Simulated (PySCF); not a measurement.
## Worked example: entropy of an ideal gas

Al2(mu-F)2(H)4 (Al2F2H4), SMILES [F][AlH2].[F][AlH2] (of the two monomers; the molecule is their bridged dimer), neutral, multiplicity 1.

Geometry optimised at r2SCAN-D4/def2-SVP. The isomer is the one that the SMILES or the coordinates give; other isomers of the formula were not compared.

r2SCAN-D4/def2-SVP (PySCF) gives the harmonic wavenumbers 121, 364, 411, 426, 450, 488, 498, 573, 593, 593, 665, 741, 752, 789, 1978, 1988, 1996, 2000 cm⁻¹ and the rotational temperatures 0.3961, 0.1804, 0.1351 K. The molar mass is 95.99 g/mol, the symmetry number 4, the spin multiplicity 1.

Task: Work out the entropy at 298.15 K and 1 atm in the rigid-rotor, harmonic-oscillator model.

Result: 
Translation (Sackur–Tetrode at 1 atm): S = R[1.5 ln M + 2.5 ln T − 1.16487] = 165.7 J/(mol K).
Rotation: q = (√π/σ) T^1.5/√(θA θB θC) = 23200, S = R[ln q + 3/2] = 96.1 J/(mol K).
Vibration: with u = 1.4388 ν/T, each mode gives R[u/(e^u − 1) − ln(1 − e^−u)]:
```
ν (cm⁻¹)  modes     u  S (J/(mol K))
--------  -----  ----  -------------
121           1  0.58          12.90
364           1  1.76           4.62
411           1  1.98           3.86
426           1  2.06           3.65
450           1  2.17           3.33
488           1  2.35           2.88
498           1  2.40           2.77
573           1  2.77           2.09
593           2  2.86           3.86
665           1  3.21           1.47
741           1  3.58           1.09
752           1  3.63           1.05
789           1  3.81           0.91
1978          1  9.55           0.01
1988          1  9.59           0.01
1996          1  9.63           0.01
2000          1  9.65           0.01
```
These are all the modes. Sum 44.5 J/(mol K).
Spin: R ln 1 = 0.0 J/(mol K).
Total 306.2 J/(mol K); the program's own thermochemistry gives 306.3. Translation makes up 54 % and vibration 15 %. Anharmonicity, hindered rotation and orbital degeneracy are left out.
